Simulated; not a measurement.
The numbers below are computed, except where a source is named.
Q: Mean orbital radii <r> (bohr) of neutral thorium, [Rn] 6d2 7s2, of relativity; Dirac values are averaged over j with weights 2j + 1. Spin-unpolarised spherical Kohn-Sham, PBE, point nucleus unless stated (finite: rms radius 5.7848 fm), a radial shooting solver on a logarithmic mesh with Libxc functionals. A level marked "c x" has the speed of light scaled by that factor and shares open shells by 2j + 1; other Dirac levels either fill j = l - 1/2 first or share by 2j + 1.

| shell | non-rel. |
|---|---|
| 4s | 0.3765 |
| 4p | 0.3765 |
| 4d | 0.3739 |
| 4f | 0.3637 |
| 5s | 0.7850 |
| 5p | 0.8209 |
| 5d | 0.9204 |
| 6s | 1.729 |
| 6p | 1.936 |
| 6d | 2.867 |
| 7s | 4.628 |
| 7p (empty) | 5.984 |

Give the values at the level "Dirac, c x 100".

A: 
shell       Dirac, c x 100  change of magnitude (%)
4s                  0.3765                    0.00
4p                  0.3765                    0.00
4d                  0.3739                    0.00
4f                  0.3637                    0.00
5s                  0.7850                    0.00
5p                  0.8209                    0.00
5d                  0.9204                    0.00
6s                   1.729                    0.00
6p                   1.936                    0.00
6d                   2.867                    0.00
7s                   4.628                    0.00
7p (empty)           5.984                    0.00

Of two timed runs behind this, the shorter took 0.15 s of wall time and the longer 0.26 s, on one thread of Intel Xeon Platinum 8488C. The hosts were shared with other jobs, which can slow a run.
